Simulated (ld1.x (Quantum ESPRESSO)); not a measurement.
**Scattering properties, ultrasoft potential for Tb**

ld1.x (Quantum ESPRESSO) 7.5 input, shortened:

```
&input
   title='Tb', zed=65., rel=2, dft='PBE', iswitch=3,
   config='[Xe] 4f9 5d0 6s1 6p0', rel_dist='average'
 /
 &inputp
   pseudotype=3, tm=.true., lloc=-1, rcloc=1.85,
   nlcc=.true., new_core_ps=.true.
 /
8
5S  1  0   2.00   0.00  2.00  2.40  0.0
6S  2  0   1.00   0.00  2.00  2.40  0.0
5P  2  1   6.00   0.00  2.10  2.60  0.0
6P  3  1   0.00   0.00  2.10  2.60  0.0
5D  3  2   0.00   0.00  2.75  3.35  0.0
5D  3  2   0.00   0.55  2.75  3.35  0.0
4F  4  3   9.00   0.00  1.20  1.35  0.0
4F  4  3   0.00   2.60  1.20  1.35  0.0
 &test
   configts(1)='4f9 5s2 5p6 5d0 6s1 6p0'
 /
```

Open shells are filled in proportion to 2j + 1 (rel_dist='average').

The phase is arctan(r·u′/u) with u = r·R(r), unwrapped; energies in Ry, scanned from -6 to 5 Ry. A pole is an energy at which the radial function vanishes at the test radius. The pseudo phase is shifted by a multiple of π to meet the all-electron one at the reference energy, and phase errors are pseudo minus all-electron; the curves can meet again beyond the range given. Levels narrower than the energy grid can be missing from the lists of poles.

| channel | radius (bohr) | reference energy (Ry) | poles, all-electron | poles, pseudo | unbroken range about the reference energy with phases within 0.05 rad | phase error 1 Ry above the reference energy (rad) |
| --- | --- | --- | --- | --- | --- | --- |
| p1/2 | 3.65 | -0.42 | -2.50, 1.16 | -2.56, 0.78, 3.38 | not even at the reference energy | +0.030 |
| p3/2 | 3.65 | -0.39 | -2.17, 1.39 | -2.23, 2.86 | not even at the reference energy | +0.344 |
| d3/2 | 3.65 | -0.52 | -0.22, 2.96 | -0.24 | not even at the reference energy | +0.162 |
| d5/2 | 3.65 | -0.50 | -0.18, 3.02 | -0.13 | not even at the reference energy | +0.148 |
| f5/2 | 3.65 | -0.72 | -0.71, 1.82 | -0.78, 2.00, 3.35 | not even at the reference energy | -0.002 |
| f7/2 | 3.65 | -0.66 | -0.65, 1.84 | -0.72, 2.01, 3.14 | not even at the reference energy | -0.000 |

A Bessel basis up to 400 Ry misses an occupied level by 0.54 Ry, so cutoffs and ghosts were not judged. Its overlap operator is not positive definite in a basis up to 400 Ry (lowest eigenvalue s -0.03, p1/2 -0.26, p3/2 -0.12, d3/2 -3.57, d5/2 -4.82), so the file is unfit for use: the generalised eigenproblem breaks down once the basis is large enough, and its test numbers describe a broken file. The potential misses its own reference levels by up to 1.0 eV, so it is not fit for use.

Phases in the p1/2 channel:

| E (Ry) | all-electron | pseudo |
| --- | --- | --- |
| -6.00 | 1.450 | 1.450 |
| -5.48 | 1.444 | 1.444 |
| -4.96 | 1.436 | 1.436 |
| -4.44 | 1.426 | 1.428 |
| -3.92 | 1.414 | 1.412 |
| -3.40 | 1.397 | 1.396 |
| -2.88 | 1.365 | 1.363 |
| -2.36 | -1.741 | -1.750 |
| -1.84 | -1.812 | -1.807 |
| -1.32 | -1.892 | -1.873 |
| -0.80 | -2.090 | -2.006 |
| -0.28 | -3.135 | -2.472 |
| 0.24 | -4.395 | -4.105 |
| 0.76 | -4.631 | -4.695 |
| 1.28 | -4.731 | -6.925 |
| 1.80 | -4.806 | -7.659 |
| 2.32 | -4.897 | -7.766 |
| 2.84 | -5.102 | -7.818 |
| 3.36 | -6.299 | -7.853 |
| 3.88 | -7.497 | -7.881 |
| 4.40 | -7.694 | -7.907 |
| 4.92 | -7.771 | -7.933 |

Run time: the calculation behind this needed 5.2 s of wall time on one thread (processor not recorded).
